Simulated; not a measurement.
Neutral ytterbium, configuration [Xe] 4f14 6s2.

All-electron calculation, non-relativistic Kohn-Sham, MS2 meta-GGA, spin-polarised, spherical densities, point nucleus; meta-GGA in the generalised Kohn-Sham scheme; relativity is left out, which matters for an element this heavy. Program: a radial shooting solver on a logarithmic mesh with Libxc functionals.

Energy parts (eV):
| part | energy |
|---|---|
| total | -364481.00 |
| kinetic | 364378.57 |
| electron-nucleus | -868010.46 |
| Hartree | 146738.94 |
| exchange-correlation | -7588.04 |

Orbitals (lengths in bohr, moments of r in powers of bohr; <r^-3> diverges for s and p1/2; r(90%) holds 90 % of the orbital's charge):
1s: occ. 2; eigenvalue (eV) -56798.37; r(90%) 0.0385
2s: occ. 2; eigenvalue (eV) -9215.414; r(90%) 0.141
2p: occ. 6; eigenvalue (eV) -8802.669; <r^-3> 11890; r(90%) 0.125
3s: occ. 2; eigenvalue (eV) -2062.717; r(90%) 0.341
3p: occ. 6; eigenvalue (eV) -1874.347; <r^-3> 2499; r(90%) 0.334
3d: occ. 10; eigenvalue (eV) -1526.378; <r^-3> 435.7; r(90%) 0.306
4s: occ. 2; eigenvalue (eV) -394.8750; r(90%) 0.754
4p: occ. 6; eigenvalue (eV) -317.9936; <r^-3> 552.1; r(90%) 0.779
4d: occ. 10; eigenvalue (eV) -180.2388; <r^-3> 82.04; r(90%) 0.845
5s: occ. 2; eigenvalue (eV) -45.9465; r(90%) 1.92
5p: occ. 6; eigenvalue (eV) -26.2457; <r^-3> 63.54; r(90%) 2.23
4f: occ. 14; eigenvalue (eV) -7.5496; <r^-3> 13.06; r(90%) 1.29
6s: occ. 2; eigenvalue (eV) -3.7367; r(90%) 6.30
5d: occ. 0; eigenvalue (eV) -1.3354; <r^-3> 2.208; r(90%) 5.80
6p: occ. 0; eigenvalue (eV) -1.3177; <r^-3> 3.100; r(90%) 8.55

The highest occupied level is 6s at -3.737 eV. For comparison, the ionisation energy in NIST's Atomic Spectra Database is 6.254 eV (measured). In exact Kohn-Sham theory the highest level is minus the ionisation energy, but local and semilocal functionals leave it too shallow, through self-interaction and a potential that decays too fast; potentials with the right tail come closer.

Time and hardware: the run behind this took 0.44 s on one thread (processor not recorded).
